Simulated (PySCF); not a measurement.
## Finite-field polarisability of P²⁺ (phosphorus, charge +2)

[Ne] 3s2 3p1, 2P determinant. Computed with PySCF 2.14 in x2c-QZVPPall with one added diffuse shell each of s, p, d, f type (10s7p5d3f1g, 86 functions), with the spin-free X2C one-electron Hamiltonian (Gaussian nucleus). Frozen: [Ne]. Energy changes in a uniform field (μhartree):

```json
{"axis": "x", "F (au)": "0.0045", "HF": "-98.769", "MP2": "-95.969", "CCSD": "-94.890", "CCSD(T)": "-94.805"}
{"axis": "x", "F (au)": "0.009", "HF": "-395.096", "MP2": "-383.907", "CCSD": "-379.585", "CCSD(T)": "-379.248"}
{"axis": "y", "F (au)": "0.0047", "HF": "-99.998", "MP2": "-97.683", "CCSD": "-96.093", "CCSD(T)": "-96.053"}
{"axis": "y", "F (au)": "0.0094", "HF": "-400.083", "MP2": "-390.829", "CCSD": "-384.469", "CCSD(T)": "-384.305"}
```

By symmetry the remaining axis equals x.

(1) Derive α along x at CCSD(T) from the two fields.

(2) And the mean polarisability at each level?

## Answers

(1) With ΔE = −αF²/2 − γF⁴/24, α = −(16 ΔE(F) − ΔE(2F))/(6F²) = 9.363 bohr³.

(2) The components xx, yy, zz at CCSD(T) are 9.363, 8.696, 9.363, the third axis being equal by symmetry to one of the two computed. Means: HF 9.521, MP2 9.267, CCSD 9.148, CCSD(T) 9.141 bohr³.
